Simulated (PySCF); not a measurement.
# Structure revision by computed shifts

A compound C6H12SSi2 gives the data below (simulated from a calculation) and was assigned the structure `C=C(C)CC#C[SiH2]S[SiH3]`.

$^{13}$C{$^{1}$H} NMR (computed): δ 148.5 (C), 139.8 (CH2), 117.0 (C), 112.2 (C), 23.6 (CH3), 13.0 (CH3).

$^{1}$H NMR (400 MHz, computed): δ 6.05 (m, 1H), 6.03 (m, 1H), 4.91 (s, 1H), 4.13 (s, 3H), 1.94 (s, 3H), 1.89 (s, 3H).

- B3LYP/pcSseg-1 with gauge-including orbitals
- geometry: PBE0-D3(BJ)/def2-SVP
- run in PySCF 2.14.0 with density-fitted response routines
- relativity neglected, fast rotation and ring inversion assumed for equivalent nuclei, no solvent, one computed conformer

Chemical shifts δ = σref − σ; $^{1}$H (31.38 ppm), $^{13}$C (179.24 ppm) against TMS, all at this level.

(1) Compare with the shifts computed for the proposed structure, pairing carbons in order of shift.

(2) Which isomer fits?

Answers

(1) Mapped SMILES: `[CH2:1]=[C:2]([CH3:3])[CH2:4][C:5]#[C:6][SiH2:7][S:8][SiH3:9]`. Hydrogens are named by the atom that carries them.

```csv
atom,computed for proposal,given list,difference
C2,151.7,148.5,+3.2
C1,120.9,139.8,-18.9
C5,120.5,117.0,+3.5
C6,82.4,112.2,-29.8
C4,32.8,23.6,+9.2
C3,24.0,13.0,+11.0
```

The rms difference is 15.7 ppm and the largest -29.8 ppm at C6 (alkyne carbon). The carbon types in order of shift don't match either: C, CH2, C, C, CH2, CH3 for the proposal against C, CH2, C, C, CH3, CH3 in the data. The proposal doesn't fit.

(2) `InChI=1S/C6H12SSi2/c1-6(2)9(7-3)5-4-8/h9H,1H2,2-3,8H3/t9-/m1/s1`.

- Carbon types of the structure: 3 × C, 1 × CH2, 2 × CH3, leaving 4 H on heteroatoms.
- δC 148.5: fully substituted alkene carbon; the olefinic region.
- δC 139.8: terminal =CH2 carbon; the olefinic region.
- δC 117.0, 112.2: alkyne carbon.
- δH 6.05, 6.03: hydrogen on a terminal =CH2 carbon; olefinic region.

Other isomers checked: C#C[Si@@H](S[SiH3])C1CCC1 (rms 59.4 ppm).

The shifts were computed for this structure.

Shifts are as computed. Against solution values, carbons near 30 ppm lie about +2 ppm off and those near 130 ppm about +6 ppm. Of 1313 compounds with measured shifts, 239 miss one by over three times the rms of a fit or turn the order of signals round; such compounds aren't used in these exercises. Multiplicities follow the n + 1 count of equivalent neighbours, as no J values were calculated; m marks all less simple cases, F and P coupling included.

Run times: 3 timed runs behind this (B3LYP/pcSseg-1 NMR shielding; inputs of 21 atoms) took 47 to 88 s of wall time each, on one thread of Arm Neoverse N1 or Arm Neoverse V2. The hosts were shared, so the times are rough.
